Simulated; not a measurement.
Q: These are the eigenvalues of the occupied orbitals of an atom or ion with whole-number occupations (hartree). All-electron calculation, Dirac Kohn-Sham, BLYP, spin-unpolarised, spherical densities, point nucleus. Program: a radial shooting solver on a logarithmic mesh with Libxc functionals.

| orbital | eigenvalue |
|---|---|
| 1s1/2 | -7849.599 |
| 2s1/2 | -1625.972 |
| 2p1/2 | -1574.414 |
| 2p3/2 | -1080.014 |
| 3s1/2 | -439.0087 |
| 3p1/2 | -416.7263 |
| 3p3/2 | -296.2344 |
| 3d3/2 | -266.5006 |
| 3d5/2 | -247.1705 |
| 4s1/2 | -127.8531 |
| 4p1/2 | -117.4226 |
| 4p3/2 | -82.67072 |
| 4d3/2 | -68.08649 |
| 4d5/2 | -62.78286 |
| 4f5/2 | -43.69774 |
| 4f7/2 | -42.11907 |
| 5s1/2 | -34.57696 |
| 5p1/2 | -29.95300 |
| 5p3/2 | -19.73433 |
| 5d3/2 | -13.48611 |
| 5d5/2 | -12.09865 |
| 6s1/2 | -6.99062 |
| 6p1/2 | -5.26705 |
| 5f5/2 | -4.64048 |
| 5f7/2 | -4.32763 |
| 6p3/2 | -2.93384 |
| 6d3/2 | -1.01379 |
| 6d5/2 | -0.81071 |
| 7s1/2 | -0.74980 |
| 7p1/2 | -0.35366 |
| 7p3/2 | -0.12837 |

Which element is it, and in what charge state? The configuration may be excited. Open shells, if any, fill j = l - 1/2 first.

A: Z = 116, livermorium, charge 0: Lv in [Rn] 5f14 6d10 7s2 7p4. The list shows which subshells hold electrons but not how many an open one holds; the 1s level, -7849.6 hartree, gives Z - s = 125.3 by -(Z - s)^2/2, which with screening and relativity narrows Z to a few neighbours, and the depths of the outer levels then fix element, charge and occupations together.

Timing: the calculation behind this took 0.25 s (wall time) on one thread (processor not recorded).
